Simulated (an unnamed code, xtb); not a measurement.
# Relative energy of two structures of C2H2AlFMg

Structure I is a singlet given by its coordinates and structure II is `[F][AlH][C]#[C][MgH]`, a singlet. Both are isolated molecules in the gas phase, relaxed with B3LYP/6-31G*.

I (Å):

```xyz
7

C    -1.4321   -0.4293    1.3477
C    -1.2466    0.3367    0.3659
Al   -1.0361   -1.8603    0.1832
F    -0.8730   -1.4861   -1.5407
Mg   -0.9772    0.5323   -1.7356
H    -0.8328    1.3631   -3.2163
H    -0.8014   -3.3975    0.3906
```

Close contacts (Å): C1–C2 1.26, C1–Al3 1.89, C2–Al3 2.21, C2–Mg5 2.13, Al3–F4 1.77, F4–Mg5 2.03, Al3–H7 1.57, Mg5–H6 1.70.

II (Å):

```yaml
atoms:
  - { symbol: C, position_ang: [-1.1627, -0.6002, -0.8205] }
  - { symbol: C, position_ang: [-0.6089, -1.0811, 0.1732] }
  - { symbol: Al, position_ang: [-1.9831, 0.1807, -2.3386] }
  - { symbol: F, position_ang: [-3.1500, -0.6819, -3.1428] }
  - { symbol: Mg, position_ang: [0.2863, -1.9011, 1.8097] }
  - { symbol: H, position_ang: [-1.6322, 1.6109, -2.9004] }
  - { symbol: H, position_ang: [1.0361, -2.5803, 3.1756] }
```

Problem. Which of the two would you expect CCSD(T)/def2-SVP + ΔMP2/def2-TZVPP electronic energies to favour?

Solution. Not settled: CCSD(T)/def2-SVP + ΔMP2/def2-TZVPP gives E(II) − E(I) = −4.4 kcal/mol, but this leans on the basis-set step: CCSD(T) alone gives 0.0 kcal/mol.

Level by level:

| level | geometry | E(II) − E(I) (kcal/mol) | departure from the last row (kcal/mol) | job, with rough time for the two |
| --- | --- | --- | --- | --- |
| B3LYP/6-31G* | B3LYP/6-31G* | −2.1 | +2.3 | optimisation, 4.9 min |
| HF/def2-SVP | B3LYP/6-31G* | −5.9 | −1.5 | part of the CCSD(T) run |
| MP2/def2-SVP | B3LYP/6-31G* | −0.8 | +3.6 | part of the CCSD(T) run |
| CCSD(T)/def2-SVP | B3LYP/6-31G* | 0.0 | +4.4 | single point |
| CCSD(T)/def2-SVP + ΔMP2/def2-TZVPP | B3LYP/6-31G* | −4.4 |  | single point, 41 s |

CCSD(T)/def2-SVP finds them nearly level. The largest departure from CCSD(T)/def2-SVP + ΔMP2/def2-TZVPP is that of CCSD(T)/def2-SVP, 4.4 kcal/mol. Levels run at GFN2-xTB geometries aren't shown. The last row adds to CCSD(T) the change of the MP2 difference between the two basis sets, here −4.4 kcal/mol, a large step that makes the value less sure.

With harmonic frequencies from B3LYP/6-31G* (ideal gas, rigid rotor, one conformer each, 298.15 K, 1 atm): on the last row, ΔE + ΔZPE = −4.1 kcal/mol. A mode under 50 cm⁻¹ makes harmonic enthalpies and free energies unreliable, so none is given.

The correlated steps freeze 9 core orbitals; the last core shell of Mg is correlated, in a basis made for valence electrons. Codes used: unnamed code; the last row on 1 thread of AMD EPYC (Zen 3) on a shared host.

Cost: 14 timed runs behind this (inputs of 7 atoms), on one thread of AMD EPYC (Zen 3). The machines were shared, so the times are rough. The unnamed code was a development build.
